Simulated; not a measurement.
Relaxation of [Cl5Si2]+ (intended: bonds 5 Cl–Si, 1 Si–Si; every atom displaced at random, sigma 0.30 A). Method: PBE0-D3(BJ)/def2-TZVP, restricted as run.

Input:
```yaml
crystal:
  periodic: [false, false, false]
  atoms:
    - { symbol: Cl, position_ang: [1.8514, -1.8513, -0.0618] }
    - { symbol: Si, position_ang: [2.0954, -0.3692, -0.4165] }
    - { symbol: Cl, position_ang: [2.7647, 0.9942, -0.0272] }
    - { symbol: Si, position_ang: [-1.5758, 0.0005, -0.1175] }
    - { symbol: Cl, position_ang: [-1.8032, -0.2471, 2.0047] }
    - { symbol: Cl, position_ang: [-1.5927, 2.1991, -0.1076] }
    - { symbol: Cl, position_ang: [-1.7399, -0.7261, -1.274] }
basis:
  gaussian: { orbitals: def2-TZVP }
hamiltonian:
  xc: pbe0
  dispersion: d3bj
total_charge: 1
magnetization:
  spin_polarized: false
relax:
  f_tol: 0.004
  max_steps: 150
  escape_saddle: false
```

Output:

```
[...]
relax step  26: F+E_penalty+E_count = -78342.94558973 eV  Δ(F+E_penalty+E_count) = -3.715e-5 eV  max|allowed force component| = 1.339e-2 eV/Å  Δτ_max = 0.0205 Å  (27 SCF iters, accepted)
these checks for a lower state are left out or cut short: starts, cluster_reference, orbital_swaps, neighbouring_geometries, increment
integrals: 0.33 GiB planned
1876 factors; their error is unknown
mean field: 2.52 GiB planned
mean field -78342.54731165 eV, -2879.0355112175 hartree, gradient 7.0e-5 eV, S^2 0.000000; 0 other end points of the search recorded, 0 dependent functions left out
the calculation of the forces begins
reference -78342.54734423 eV, -2879.0355124145 hartree; 56, 56 occupied and 203, 203 virtual orbitals, 1876 factors
relax step  27: F+E_penalty+E_count = -78342.94562027 eV  Δ(F+E_penalty+E_count) = -3.054e-5 eV  max|allowed force component| = 1.181e-2 eV/Å  Δτ_max = 0.0215 Å  (27 SCF iters, accepted)
these checks for a lower state are left out or cut short: starts, cluster_reference, orbital_swaps, neighbouring_geometries, increment
integrals: 0.33 GiB planned
1876 factors; their error is unknown
mean field: 2.52 GiB planned
mean field -78342.54735372 eV, -2879.0355127633 hartree, gradient 1.2e-5 eV, S^2 0.000000; 0 other end points of the search recorded, 0 dependent functions left out
the calculation of the forces begins
reference -78342.54738624 eV, -2879.0355139586 hartree; 56, 56 occupied and 203, 203 virtual orbitals, 1876 factors
relax step  28: F+E_penalty+E_count = -78342.94560495 eV  Δ(F+E_penalty+E_count) = +1.533e-5 eV  max|allowed force component| = 3.498e-2 eV/Å  Δτ_max = 0.0689 Å  (29 SCF iters, rejected (line search))
these checks for a lower state are left out or cut short: starts, cluster_reference, orbital_swaps, neighbouring_geometries, increment
integrals: 0.33 GiB planned
1876 factors; their error is unknown
mean field: 2.52 GiB planned
mean field -78342.54734944 eV, -2879.0355126060 hartree, gradient 7.2e-5 eV, S^2 0.000000; 0 other end points of the search recorded, 0 dependent functions left out
the calculation of the forces begins
reference -78342.54738199 eV, -2879.0355138021 hartree; 56, 56 occupied and 203, 203 virtual orbitals, 1876 factors
relax step  29: F+E_penalty+E_count = -78342.94564965 eV  Δ(F+E_penalty+E_count) = -2.938e-5 eV  max|allowed force component| = 7.360e-3 eV/Å  Δτ_max = 0.0337 Å  (26 SCF iters, accepted)
these checks for a lower state are left out or cut short: starts, cluster_reference, orbital_swaps, neighbouring_geometries, increment
integrals: 0.33 GiB planned
1876 factors; their error is unknown
mean field: 2.53 GiB planned
mean field -78342.54735857 eV, -2879.0355129414 hartree, gradient 7.3e-5 eV, S^2 0.000000; 0 other end points of the search recorded, 0 dependent functions left out
the calculation of the forces begins
reference -78342.54739108 eV, -2879.0355141364 hartree; 56, 56 occupied and 203, 203 virtual orbitals, 1876 factors
relax step  30: F+E_penalty+E_count = -78342.94565003 eV  Δ(F+E_penalty+E_count) = -3.764e-7 eV  max|allowed force component| = 1.882e-2 eV/Å  Δτ_max = 0.0382 Å  (26 SCF iters, accepted)
these checks for a lower state are left out or cut short: starts, cluster_reference, orbital_swaps, neighbouring_geometries, increment
integrals: 0.33 GiB planned
1876 factors; their error is unknown
mean field: 2.53 GiB planned
mean field -78342.54734975 eV, -2879.0355126175 hartree, gradient 6.9e-5 eV, S^2 0.000000; 0 other end points of the search recorded, 0 dependent functions left out
the calculation of the forces begins
reference -78342.54738227 eV, -2879.0355138127 hartree; 56, 56 occupied and 203, 203 virtual orbitals, 1876 factors
relax step  31: F+E_penalty+E_count = -78342.94566395 eV  Δ(F+E_penalty+E_count) = -1.392e-5 eV  max|allowed force component| = 1.020e-2 eV/Å  Δτ_max = 0.0108 Å  (28 SCF iters, accepted)
these checks for a lower state are left out or cut short: starts, cluster_reference, orbital_swaps, neighbouring_geometries, increment
integrals: 0.33 GiB planned
1876 factors; their error is unknown
mean field: 2.52 GiB planned
mean field evaluation 192: about -78342.5474 eV, gradient 3.8e-5 eV
mean field -78342.54738664 eV, -2879.0355139732 hartree, gradient 6.5e-5 eV, S^2 0.000000; 0 other end points of the search recorded, 0 dependent functions left out
the calculation of the forces begins
reference -78342.54741916 eV, -2879.0355151684 hartree; 56, 56 occupied and 203, 203 virtual orbitals, 1876 factors
relax step  32: F+E_penalty+E_count = -78342.94566123 eV  Δ(F+E_penalty+E_count) = +2.716e-6 eV  max|allowed force component| = 8.395e-3 eV/Å  Δτ_max = 0.0018 Å  (21 SCF iters, rejected (line search))
these checks for a lower state are left out or cut short: starts, cluster_reference, orbital_swaps, neighbouring_geometries, increment
integrals: 0.33 GiB planned
1876 factors; their error is unknown
mean field: 2.53 GiB planned
mean field -78342.54732471 eV, -2879.0355116974 hartree, gradient 2.9e-5 eV, S^2 0.000000; 0 other end points of the search recorded, 0 dependent functions left out
the calculation of the forces begins
reference -78342.54735724 eV, -2879.0355128926 hartree; 56, 56 occupied and 203, 203 virtual orbitals, 1876 factors
relax step  33: F+E_penalty+E_count = -78342.94566817 eV  Δ(F+E_penalty+E_count) = -4.226e-6 eV  max|allowed force component| = 1.383e-3 eV/Å  Δτ_max = 0.0008 Å  (21 SCF iters, accepted)
these checks for a lower state are left out or cut short: starts, cluster_reference, orbital_swaps, neighbouring_geometries, increment
integrals: 0.33 GiB planned
1876 factors; their error is unknown
mean field: 2.53 GiB planned
mean field -78342.54735407 eV, -2879.0355127762 hartree, gradient 6.9e-5 eV, S^2 0.000000; 0 other end points of the search recorded, 0 dependent functions left out
the calculation of the forces begins
reference -78342.54738658 eV, -2879.0355139710 hartree; 56, 56 occupied and 203, 203 virtual orbitals, 1876 factors
relax step  34: F+E_penalty+E_count = -78342.94567193 eV  Δ(F+E_penalty+E_count) = -3.758e-6 eV  max|allowed force component| = 1.968e-3 eV/Å  Δτ_max = 0.0112 Å  (27 SCF iters, accepted)
these checks for a lower state are left out or cut short: starts, cluster_reference, orbital_swaps, neighbouring_geometries, increment
integrals: 0.33 GiB planned
1876 factors; their error is unknown
mean field: 2.53 GiB planned
mean field -78342.54736453 eV, -2879.0355131606 hartree, gradient 6.9e-5 eV, S^2 0.000000; 0 other end points of the search recorded, 0 dependent functions left out
the calculation of the forces begins
reference -78342.54739703 eV, -2879.0355143549 hartree; 56, 56 occupied and 203, 203 virtual orbitals, 1876 factors
relax step  35: F+E_penalty+E_count = -78342.94567463 eV  Δ(F+E_penalty+E_count) = -2.701e-6 eV  max|allowed force component| = 5.421e-3 eV/Å  Δτ_max = 0.0195 Å  (27 SCF iters, accepted)
these checks for a lower state are left out or cut short: starts, cluster_reference, orbital_swaps, neighbouring_geometries, increment
integrals: 0.33 GiB planned
1876 factors; their error is unknown
mean field: 2.53 GiB planned
mean field -78342.54735612 eV, -2879.0355128517 hartree, gradient 1.6e-5 eV, S^2 0.000000; 0 other end points of the search recorded, 0 dependent functions left out
the calculation of the forces begins
reference -78342.54738862 eV, -2879.0355140459 hartree; 56, 56 occupied and 203, 203 virtual orbitals, 1876 factors
relax step  36: F+E_penalty+E_count = -78342.94567564 eV  Δ(F+E_penalty+E_count) = -1.005e-6 eV  max|allowed force component| = 2.506e-3 eV/Å  Δτ_max = 0.0005 Å  (20 SCF iters, accepted)
integrals: 0.33 GiB planned
1876 factors; their error is unknown
mean field: 2.53 GiB planned
mean field evaluation 224: about -78342.5474 eV, gradient 1.5e-2 eV
mean field -78342.54735612 eV, -2879.0355128517 hartree, gradient 1.6e-5 eV, S^2 0.000000; 1 other end points of the search recorded, 0 dependent functions left out
the calculation of the forces begins
reference -78342.54738862 eV, -2879.0355140459 hartree; 56, 56 occupied and 203, 203 virtual orbitals, 1876 factors
Total energy: -78342.94570813 eV, -2879.0501520181 hartree
Atom 0 at     1.950545    -2.031755    -0.458672 Å, force    -0.000788     0.001720     0.000467 eV/Å
Atom 1 at     1.245063    -0.233571    -0.068349 Å, force     0.002506     0.000224    -0.000260 eV/Å
Atom 2 at     2.592019     1.144037     0.345801 Å, force    -0.001789    -0.001870    -0.000408 eV/Å
Atom 3 at    -1.091037     0.217300     0.011774 Å, force    -0.001292    -0.000998     0.000329 eV/Å
Atom 4 at    -1.504459    -0.196195     1.927852 Å, force     0.000335     0.000112    -0.000650 eV/Å
Atom 5 at    -1.274192     2.145903    -0.465366 Å, force     0.000247     0.000292    -0.000111 eV/Å
Atom 6 at    -1.918040    -1.045619    -1.292938 Å, force     0.000782     0.000520     0.000633 eV/Å
Dipole moment:     0.568873    -0.103427    -0.043616 e Å
```

Vibrations at the relaxed geometry, end of the output:

```
the calculation of the forces begins
reference -78342.54738739 eV, -2879.0355140007 hartree; 56, 56 occupied and 203, 203 virtual orbitals, 1876 factors
Total energy: -78342.94569622 eV, -2879.0501515802 hartree
Atom 0 at     1.950545    -2.031755    -0.458672 Å, force    -0.000809     0.001682     0.000438 eV/Å
Atom 1 at     1.245064    -0.233571    -0.068349 Å, force     0.002507     0.000176    -0.000244 eV/Å
Atom 2 at     2.592019     1.144037     0.345801 Å, force    -0.001721    -0.001764    -0.000410 eV/Å
Atom 3 at    -1.091037     0.217300     0.011774 Å, force    -0.001254    -0.001065     0.000106 eV/Å
Atom 4 at    -1.504459    -0.196195     1.927851 Å, force     0.000232     0.000067    -0.000470 eV/Å
Atom 5 at    -1.274192     2.145903    -0.465366 Å, force     0.000239     0.000288    -0.000130 eV/Å
Atom 6 at    -1.918039    -1.045619    -1.292938 Å, force     0.000806     0.000615     0.000709 eV/Å
Dipole moment:     0.568874    -0.103427    -0.043615 e Å
Vibrations: 6.09 47.00 54.59 125.50 128.59 167.09 191.78 217.06 229.07 341.40 482.82 643.98 660.70 670.72 709.00 cm⁻¹, zero-point energy 0.289838 eV
```

Outcome: the intended bonds are there; very flat minimum (lowest mode 6 cm⁻¹; its symmetry is not resolved). Bonds are judged by distance (1.2 times the sum of covalent radii, 1.32 for bridging hydrogen, 1.5 where pieces are held stiffly; atoms across a flat four-ring of two O, N, S or halogen bridges, and doubly bridged s-block atoms, are not joined).
